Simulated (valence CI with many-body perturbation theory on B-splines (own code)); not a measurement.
Values are calculated unless marked as measured or tabulated.
# From CI to CI+MBPT in Mt101+

Level of theory: valence CI with perturbative core correlation (CI+MBPT): six valence electrons over a frozen Dirac-Fock core [He], radial functions for each j: 9 s, 9 p, 8 d, 6 f, 3 g, 1 h, with the one-electron correlation potential Σ1, the two-electron term Σ2, the three-electron term Σ3, Breit, model QED; selected CI, second order for the rest, scaled by the run's own slope (own B-spline code, finite nucleus).

The last digits are not significant, and no measured levels were compared; by estimate large intervals hold to a few tenths of a per cent, small ones and those within an open d or f shell to about a per cent. Among the levels kept, up to 4300 cm⁻¹ of a level comes from second order outside the variational space, and about a tenth of that is noise between levels of different J, which matters for small intervals.

Each rung adds one term. CI alone is the Dirac-Coulomb CI over the frozen core; QED comes last and gives the full result, which names the levels. Energies are above (2s^2 2p1/2^2 2p3/2^2) J=2 on the same rung, in eV.

Levels are named by their leading jj configuration (3d3/2^4 stands for four electrons in 3d with j = 3/2), which in mixed levels can hold well under half, so a name can repeat and another be missing.

```csv
Level,CI alone
(2s^2 2p1/2^2 2p3/2^2) J=0,83
(2s^2 2p1/2 2p3/2^3) J=1,9639
(2s^2 2p1/2 2p3/2^3) J=2,9676
(2s 2p1/2^2 2p3/2^3) J=2,10384
(2s 2p1/2^2 2p3/2^3) J=1,10525
(2s^2 2p1/2^2 2p3/2 3s) J=2,17986
(2s^2 2p1/2^2 2p3/2 3s) J=1,18001
(2s^2 2p1/2^2 2p3/2 3p1/2) J=2,18210
(2s^2 2p1/2^2 2p3/2 3p1/2) J=1,18204
(2s^2 2p3/2^4) J=0,19398
(2s 2p1/2 2p3/2^4) J=0,20060
(2s 2p1/2 2p3/2^4) J=1,20128
(2p1/2^2 2p3/2^4) J=0,20970
(2s^2 2p1/2^2 2p3/2 3p3/2) J=3,21002
(2s^2 2p1/2^2 2p3/2 3p3/2) J=1,21001
(2s^2 2p1/2^2 2p3/2 3p3/2) J=2,21050
```

(1) What do these energies become with core correlation, Breit and QED?

(2) How does the ionisation energy move along the ladder, and which term matters most?

Answers

(1) (2s^2 2p1/2^2 2p3/2^2) J=0 113 (+30.2); (2s^2 2p1/2 2p3/2^3) J=1 9533 (-105.5); (2s^2 2p1/2 2p3/2^3) J=2 9544 (-132.3); (2s 2p1/2^2 2p3/2^3) J=2 10265 (-118.4); (2s 2p1/2^2 2p3/2^3) J=1 10421 (-103.4); (2s^2 2p1/2^2 2p3/2 3s) J=2 17973 (-12.9); (2s^2 2p1/2^2 2p3/2 3s) J=1 17990 (-11.4); (2s^2 2p1/2^2 2p3/2 3p1/2) J=2 18196 (-14.6); (2s^2 2p1/2^2 2p3/2 3p1/2) J=1 18198 (-5.7); (2s^2 2p3/2^4) J=0 19192 (-206.1); (2s 2p1/2 2p3/2^4) J=0 19848 (-212.3); (2s 2p1/2 2p3/2^4) J=1 19890 (-237.6); (2p1/2^2 2p3/2^4) J=0 20759 (-211.6); (2s^2 2p1/2^2 2p3/2 3p3/2) J=3 20955 (-47.0); (2s^2 2p1/2^2 2p3/2 3p3/2) J=1 20957 (-44.3); (2s^2 2p1/2^2 2p3/2 3p3/2) J=2 21007 (-42.6).

(2) CI alone 37834, + Σ1 37834, + Σ2 37835, + Σ3 37835, + Breit 37788, + QED 37772 eV. The largest step is Breit, -47 eV. NIST lists 37800 ± 500 eV (theoretical).

Time and hardware: the calculation behind this took 5 min (wall time) on one thread of Intel Xeon at 2.3 GHz. The host was shared with other jobs.
